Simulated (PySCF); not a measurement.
Someone meant to run CCSD/STO-3G (PySCF) on C$_{4}$F$_{5}$ (SMILES F[C](F)C#CC(F)(F)F), doublet (typed; the unrestricted solution is spin-contaminated), geometry from GFN2-xTB.

Here is a job for PySCF.
```python
from pyscf import gto, scf, cc

mol = gto.Mole()
mol.atom = '''
F 
C  1 1.318708
F  2 1.318745 1 112.159184
C  2 1.353869 1 123.934404 3 179.835841
C  9 1.221062 3 152.428731 2 179.221494
C  5 1.453265 1 161.566386 2 178.283863
F  6 1.338347 5 111.489099 1 8.113031
F  6 1.341868 7 107.192359 5 -122.996480
F  6 1.343224 7 107.024554 8 -113.935107
'''
mol.basis = 'sto-3g'
mol.charge = 0
mol.spin = 1
mol.verbose = 4
mol.build()

mf = scf.UHF(mol)
mf.kernel()

mycc = cc.CCSD(mf)
mycc.kernel()
print('E(CCSD) = %.10f' % mycc.e_tot)
```

Output, abridged:

```
Traceback (most recent call last):
  File "input.py", line 19, in <module>
  File "site-packages/pyscf/gto/mole.py", line 2558, in build
  File "site-packages/pyscf/gto/mole.py", line 392, in format_atom
  File "site-packages/pyscf/gto/mole.py", line 4069, in from_zmatrix
IndexError: list index out of range
```

Problem. Find the mistake and give the fix.

Solution. Row 5 of the Z-matrix refers to an atom that comes later. The program stops before any SCF cycle: `IndexError: list index out of range`. Mend: refer to earlier atoms only.
```diff
 C  2 1.353869 1 123.934404 3 179.835841
-C  9 1.221062 3 152.428731 2 179.221494
+C  4 1.221062 3 152.428731 2 179.221494
 C  5 1.453265 1 161.566386 2 178.283863
```
The mended run converges to -640.04277 Eh.
